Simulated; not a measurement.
Results of a calculation; reference values are marked as such.
Problem. The mean radii <r> (bohr) of the occupied orbitals of an atom or ion are listed with their occupations. Code: a radial shooting solver on a logarithmic mesh with Libxc functionals. Model: Dirac Kohn-Sham, PBE, spin-unpolarised, spherical densities, finite nucleus; Fermi nuclear charge, rms radius of each element as measured or else 0.836 A^(1/3) + 0.57 fm.

| orbital | occ. | <r> |
|---|---|---|
| 1s1/2 | 2 | 0.01201 |
| 2s1/2 | 2 | 0.04948 |
| 2p1/2 | 2 | 0.03950 |
| 2p3/2 | 4 | 0.05088 |
| 3s1/2 | 2 | 0.1287 |
| 3p1/2 | 2 | 0.1202 |
| 3p3/2 | 4 | 0.1399 |
| 3d3/2 | 4 | 0.1200 |
| 3d5/2 | 6 | 0.1257 |
| 4s1/2 | 2 | 0.2663 |
| 4p1/2 | 2 | 0.2617 |
| 4p3/2 | 4 | 0.2933 |
| 4d3/2 | 4 | 0.2817 |
| 4d5/2 | 6 | 0.2902 |
| 4f5/2 | 3 | 0.2630 |

Name the element and its charge. Open shells, if any, fill j = l - 1/2 first.

Solution. Z = 100, fermium, charge +51: Fm51+ in [Kr] 4d10 4f3. The 1s radius gives Z: for a bare nucleus <r> = (2 gamma + 1)/(2Z) with gamma = sqrt(1 - (Z/c)^2), 0.01184 bohr for Z = 100, and screening makes it slightly larger (0.01201 here). The occupations add up to 49, and the charge is Z minus that.

Timing: the run behind this needed 0.12 s of wall time on one thread (processor not recorded).
